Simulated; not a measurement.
A geometry optimisation was started from the structure below. Ge2H8Si2, drawn as [GeH3]/[SiH]=[SiH]/[GeH3].

```xyz
12

Si    -0.6939     0.7132    -0.1903
Si     0.6939    -0.7132     0.1903
Ge     2.9422    -0.1747     0.1335
Ge    -2.9422     0.1747    -0.1335
H     -0.2709     2.0866    -0.5014
H      0.2709    -2.0866     0.5014
H      3.7836    -1.4355     0.4578
H      3.3092     0.3467    -1.2792
H      3.2320     0.9284     1.1831
H     -3.7836     1.4354    -0.4578
H     -3.2320    -0.9284    -1.1831
H     -3.3092    -0.3467     1.2792
```
Charge 0, spin multiplicity 1.

Where does a relaxation with B3LYP (VWN5)/def2-TZVP, restricted take it?

After 6 energy evaluations the energy has fallen by 26.22 kJ/mol and the intended bonds are there. The end point (C2h): saddle of order 3, 155i, 75i, 55i cm⁻¹. The lowest imaginary mode moves mainly H6, H5. The symmetry of the start probably held the run here.
Pushed off the saddle, the structure relaxes by a further 6.43 kJ/mol and now the bonds are those of the previous point (now against before: another conformation, H–Ge–Si–Si torsions 18/103/137° against 60/180°). The end point (Ci): minimum.

Final geometry:
```xyz
12

Si    -0.7749     0.7507     0.0327
Si     0.7749    -0.7507    -0.0334
Ge     3.0925    -0.2100     0.0958
Ge    -3.0926     0.2099    -0.0957
H     -0.4492     2.0261     0.7156
H      0.4499    -2.0262    -0.7166
H      3.8210    -1.1957     1.0296
H      3.7690    -0.2763    -1.2871
H      3.2431     1.2116     0.6629
H     -3.8214     1.1957    -1.0292
H     -3.2442    -1.2118    -0.6625
H     -3.7681     0.2766     1.2877
```

Another start of this set ends 86.3 kJ/mol lower at this level ([SiH3][Ge]([SiH3])=[GeH2]; Cs). Bonds are judged by distance (1.2 times the sum of covalent radii, 1.32 for bridging hydrogen, 1.5 where pieces are held stiffly; atoms across a flat four-ring of two O, N, S or halogen bridges, and doubly bridged s-block atoms, are not joined).
